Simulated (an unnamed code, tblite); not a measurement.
B2H6-nXn: gap (eV) at several levels, gas phase, relaxed structures; the unnamed code, xTB through tblite. A dash marks a value that wasn't run or was left out as unsound. The structures are stationary points that may keep the symmetry of their start.

```csv
species,state,geometry,GFN2-xTB,PBE-D4/def2-SVP,r2SCAN-D4/def2-TZVP,PBE0-D4/def2-SVP,PBE0-D4/def2-TZVP
diborane tri F (B2H3F3),singlet,r2SCAN-D4/def2-SVP,6.45,7.71,8.50,10.46,10.40
diborane mono F (B2H5F),singlet,PBE-D4/def2-TZVP,5.88,6.60,7.33,9.18,9.14
"diborane 1,2-di F (B2H4F2)",singlet,B3LYP-D4/def2-TZVP,5.93,6.85,7.57,9.53,9.47
"diborane 1,1-di Cl (B2H4Cl2)",singlet,PBE0-D4/def2-SVP,5.10,5.49,6.08,7.86,7.79
"diborane 1,1-di F (B2H4F2)",singlet,PBE-D4/def2-TZVP,6.43,7.57,8.36,10.13,10.10
"diborane 1,2-di Cl (B2H4Cl2)",singlet,PBE0-D4/def2-SVP,4.55,5.31,5.88,7.66,7.61
diborane tri Cl (B2H3Cl3),singlet,r2SCAN-D4/def2-SVP,4.43,5.43,5.95,7.74,7.65
B2H6,singlet,PBE-D4/def2-TZVP,5.75,5.77,6.50,8.24,8.23
diborane mono Cl (B2H5Cl),singlet,PBE-D4/def2-TZVP,4.87,5.30,5.98,7.69,7.70
diborane mono Me (CH8B2),singlet,r2SCAN-D4/def2-TZVP,5.84,6.00,6.70,8.45,8.44
diborane mono OMe (CH8B2O),singlet,r2SCAN-D4/def2-SVP,6.26,6.30,6.88,8.77,8.69
"diborane 1,2-di Me (C2H10B2)",singlet,B3LYP-D4/def2-SVP,5.80,6.07,6.75,8.50,8.49
"diborane 1,1-di Me (C2H10B2)",singlet,PBE0-D4/def2-SVP,5.82,6.13,6.80,8.56,8.52
diborane mono Et (C2H10B2),singlet,PBE-D4/def2-SVP,5.58,5.74,6.38,8.15,8.12
```

(1) Estimate the column for r2SCAN0-D4/def2-TZVP.

(1) diborane mono F (B2H5F) 9.60; diborane 1,2-di F (B2H4F2) 9.95; diborane 1,1-di Cl (B2H4Cl2) 8.20; diborane 1,2-di Cl (B2H4Cl2) 7.99; diborane mono Cl (B2H5Cl) 8.11; diborane mono Me (CH8B2) 8.86; diborane mono OMe (CH8B2O) 9.11; diborane 1,2-di Me (C2H10B2) 8.89; diborane 1,1-di Me (C2H10B2) 8.94; diborane mono Et (C2H10B2) 8.51.

Over the 10 species that have every level, the mean is 5.56 at GFN2-xTB, 5.98 at PBE-D4/def2-SVP, 6.64 at r2SCAN-D4/def2-TZVP, 8.43 at PBE0-D4/def2-SVP, 8.40 at PBE0-D4/def2-TZVP, 8.81 at r2SCAN0-D4/def2-TZVP. Orbital gaps grow with the share of exact exchange and aren't one observable across functionals.

Time and hardware: wall time on various Arm Neoverse and Intel Xeon processors. PBE0-D4/def2-TZVP single point in the unnamed code (42 runs, 8 to 14 atoms), 0.6 to 29 s each on 4 threads; PBE-D4/def2-SVP relaxation in the unnamed code (14 atoms), 5.5 s on 4 threads; PBE0-D4/def2-SVP relaxation in the unnamed code (3 runs, 8 to 14 atoms), 6 to 22 s each on 4 threads. The times give a sense of scale, and aren't a controlled comparison. The hosts were shared with other jobs. The unnamed code was a development build.
